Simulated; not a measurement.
A geometry optimisation was started from the structure below. C3H9B2, drawn as BB[C@H]([CH2])C.

```xyz
14

B      2.0545    -0.0394     0.6973
C     -0.9128     1.4588     0.1734
C     -1.0769    -1.0479    -0.0690
C     -0.4646     0.2395    -0.6299
B      1.1352     0.1593    -0.6750
H      1.5358    -0.1225     1.7551
H      3.2310    -0.0973     0.6138
H     -2.0092     1.6082     0.0760
H     -0.6480     1.3581     1.2483
H     -2.1855    -0.9878    -0.1082
H     -0.7584    -1.9228    -0.6760
H     -0.7690    -1.2097     0.9866
H     -0.8189     0.3680    -1.6753
H      1.6864     0.2355    -1.7172
```
Charge 0, spin multiplicity 2.

The numbers are results of PBE-D3(BJ)/def2-TZVP, unrestricted as run, not measurements.

After 31 energy evaluations the energy has fallen by 47.7 kcal/mol and it rearranges. Against the intended bonding: Newly counted as bonds: B1–C4 (2.86 → 1.78 Å), C2–B5 (2.57 → 1.52 Å). The end point (C1): minimum.

Final geometry:
```xyz
14

B      1.4308    -0.2853     0.2597
C     -0.6557     1.3566    -0.0133
C     -0.8769    -1.2241     0.2679
C     -0.1820    -0.0671    -0.4542
B      0.8587     1.2807    -0.1740
H      1.3616    -0.4280     1.4594
H      2.2332    -0.8966    -0.3878
H     -1.2560     1.9370    -0.7176
H     -1.1033     1.3053     0.9848
H     -1.9146    -1.2858    -0.1021
H     -0.3875    -2.1893     0.0789
H     -0.9112    -1.0559     1.3513
H     -0.1684    -0.2185    -1.5399
H      1.5710     1.7710    -1.0131
```

Another start of this set ends 18.7 kcal/mol lower at this level (bonds 1 B–B, 4 B–C, 4 B–H, 1 C–C, 6 C–H; C1). At the end point <S²> = 0.75. Bonds are judged by distance (1.2 times the sum of covalent radii, 1.32 for bridging hydrogen, 1.5 where pieces are held stiffly; atoms across a flat four-ring of two O, N, S or halogen bridges, and doubly bridged s-block atoms, are not joined).
